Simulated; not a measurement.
```yaml
crystal:
  periodic: [false, false, false]
  atoms:
    - {symbol: Cu, position_ang: [0.416733, 0.515401, -0.004777]}
    - {symbol: N, position_ang: [0.403752, 0.451662, 2.091141]}
    - {symbol: C, position_ang: [0.040780, -0.331652, 2.606879]}
    - {symbol: C, position_ang: [0.127108, -0.460148, 4.077037]}
    - {symbol: C, position_ang: [0.667403, 0.570269, 4.650834]}
    - {symbol: C, position_ang: [0.992515, 1.608074, 4.107346]}
    - {symbol: C, position_ang: [0.968361, 1.666004, 2.433492]}
    - {symbol: H, position_ang: [-0.192268, -1.424901, 2.027471]}
    - {symbol: H, position_ang: [-0.143284, -1.613154, 4.578569]}
    - {symbol: H, position_ang: [0.817701, 0.660825, 5.807402]}
    - {symbol: H, position_ang: [1.486223, 2.625230, 4.438433]}
    - {symbol: H, position_ang: [1.225180, 2.582829, 1.942454]}
    - {symbol: O, position_ang: [0.339114, 0.762529, -1.780952]}
    - {symbol: C, position_ang: [-0.430921, -0.166370, -2.662256]}
    - {symbol: C, position_ang: [-1.949100, -0.390412, -2.122425]}
    - {symbol: C, position_ang: [0.082508, 0.175528, -3.959153]}
    - {symbol: C, position_ang: [0.542505, -1.658681, -2.188033]}
    - {symbol: H, position_ang: [-2.232711, -1.050053, -2.922203]}
    - {symbol: H, position_ang: [-1.840584, -0.609561, -1.179698]}
    - {symbol: H, position_ang: [-2.330080, 0.530795, -2.361899]}
    - {symbol: H, position_ang: [-0.634108, 1.180376, -4.170757]}
    - {symbol: H, position_ang: [-0.593263, -0.506043, -4.692781]}
    - {symbol: H, position_ang: [1.042942, 0.407272, -4.364184]}
    - {symbol: H, position_ang: [0.294170, -1.857917, -1.298575]}
    - {symbol: H, position_ang: [1.556774, -1.268893, -2.511719]}
    - {symbol: H, position_ang: [0.146575, -2.374189, -3.124820]}
basis:
  gaussian: {orbitals: "6-31G*", fitting: {mean_field: def2-universal-jkfit}}
total_charge: -1
magnetization: {spin_polarized: true, initial_magnetization: 1}
hamiltonian: {xc: {name: SVWN5}}
output: {forces: true}
```

```sh
$ dft run in.yaml --threads 2 --pin off --events-out ev --progress --plain --max-ram 32768MiB --backend cuda --devices 0, --max-vram 18GiB
```

Shortened log:

```
Functional definition: SVWN5
1345 factors; integrals over basis functions are off by at most 2.7e-1 eV
mean field evaluation 1: about -57460.2339 eV, gradient 1.4e2 eV
mean field evaluation 2: about -56522.2852 eV, gradient 3.6e2 eV
mean field evaluation 4: about -57405.2345 eV, gradient 1.5e2 eV
mean field evaluation 8: about -57528.3561 eV, gradient 1.1e0 eV
mean field evaluation 16: about -57524.5675 eV, gradient 1.3e1 eV
mean field evaluation 32: about -57527.7534 eV, gradient 2.1e0 eV
mean field -57528.37597646 eV, -2114.1288230010 hartree, gradient 2.0e-5 eV, S^2 0.752983; 5 other end points of the search recorded, 0 dependent functions left out
reference -57528.37603152 eV, -2114.1288250246 hartree; 57, 56 occupied and 172, 173 virtual orbitals, 1345 factors
Total energy: -57528.37603152 eV, -2114.1288250246 hartree
Atom 0 at     0.416733     0.515401    -0.004777 Å, force    -0.369745    -0.004792     0.395990 eV/Å
Atom 1 at     0.403752     0.451662     2.091141 Å, force    16.174503    36.927191   -28.601175 eV/Å
Atom 2 at     0.040780    -0.331652     2.606879 Å, force   -15.496787   -38.370234    23.379766 eV/Å
Atom 3 at     0.127108    -0.460148     4.077037 Å, force    -3.581090    -8.158387    -2.149070 eV/Å
Atom 4 at     0.667403     0.570269     4.650834 Å, force    -0.515768    -4.284981    10.537517 eV/Å
Atom 5 at     0.992515     1.608074     4.107346 Å, force     4.665297    13.141092   -10.337386 eV/Å
Atom 6 at     0.968361     1.666004     2.433492 Å, force    -0.432465    -1.787598     6.536505 eV/Å
Atom 7 at    -0.192268    -1.424901     2.027471 Å, force    -0.175330     1.783979     1.233573 eV/Å
Atom 8 at    -0.143284    -1.613154     4.578569 Å, force     0.818115     3.470966    -1.278438 eV/Å
Atom 9 at     0.817701     0.660825     5.807402 Å, force    -0.325046    -0.823885    -1.050365 eV/Å
Atom 10 at     1.486223     2.625230     4.438433 Å, force    -0.918019    -2.077609     0.314727 eV/Å
Atom 11 at     1.225180     2.582829     1.942454 Å, force    -0.232597     0.091096    -1.118233 eV/Å
Atom 12 at     0.339114     0.762529    -1.780952 Å, force    -1.659362    -0.474413     0.700463 eV/Å
Atom 13 at    -0.430921    -0.166370    -2.662256 Å, force     5.220680    -1.956965     7.419694 eV/Å
Atom 14 at    -1.949100    -0.390412    -2.122425 Å, force     4.240505     0.669442    -7.968872 eV/Å
Atom 15 at     0.082508     0.175528    -3.959153 Å, force    -7.742076     1.445897    -3.852731 eV/Å
Atom 16 at     0.542505    -1.658681    -2.188033 Å, force    -0.567848     3.166653   -12.672894 eV/Å
Atom 17 at    -2.232711    -1.050053    -2.922203 Å, force    -1.259380    -1.414823     0.141053 eV/Å
Atom 18 at    -1.840584    -0.609561    -1.179698 Å, force     0.401267    -1.628801     5.709215 eV/Å
Atom 19 at    -2.330080     0.530795    -2.361899 Å, force    -1.791778     2.886930    -0.028130 eV/Å
Atom 20 at    -0.634108     1.180376    -4.170757 Å, force     1.954211    -1.441397     0.109548 eV/Å
Atom 21 at    -0.593263    -0.506043    -4.692781 Å, force     1.833202     0.783944     0.640285 eV/Å
Atom 22 at     1.042942     0.407272    -4.364184 Å, force     1.294509    -0.270304     0.554185 eV/Å
Atom 23 at     0.294170    -1.857917    -1.298575 Å, force    -1.768447    -1.829636     7.747005 eV/Å
Atom 24 at     1.556774    -1.268893    -2.511719 Å, force    -0.817296    -0.578091     1.006201 eV/Å
Atom 25 at     0.146575    -2.374189    -3.124820 Å, force     1.050746     0.734727     2.631567 eV/Å
Dipole moment:    -0.257655    -0.140816    -1.031479 e Å
```

It took 16 s on 2 threads of AMD EPYC 7R13 on a shared host and a share (18 GiB) of an NVIDIA H100 80GB HBM3.

The 6-31G sets use Cartesian d functions. The highest occupied level of an anion often lies above zero with these methods, and sets without diffuse functions describe the outer electron poorly.

The dipole of an ion depends on the origin.
